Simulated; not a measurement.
The gradient vanishes at this geometry of HI2Si (charge +1), reached from a start meant as [HI2Si]+.

```xyz
4

I     -0.1422    -0.1356    -0.4828
Si    -2.5051    -0.6240     0.3112
I      2.6758    -0.5696     0.1819
H     -0.0254     1.3367     0.2074
```
Charge +1, spin multiplicity 1.

Q: Is this stationary point a minimum or a saddle point for PBE0/def2-TZVP with def2 ECPs, restricted? Give the evidence from the Hessian.

A: Minimum. Harmonic wavenumbers (cm⁻¹): 40, 137, 168, 284, 486, 2193. Another start of this set ends 117.4 kcal/mol lower at this level (the intended structure, bonds I1–Si2, Si2–I3, Si2–H4; C2v).
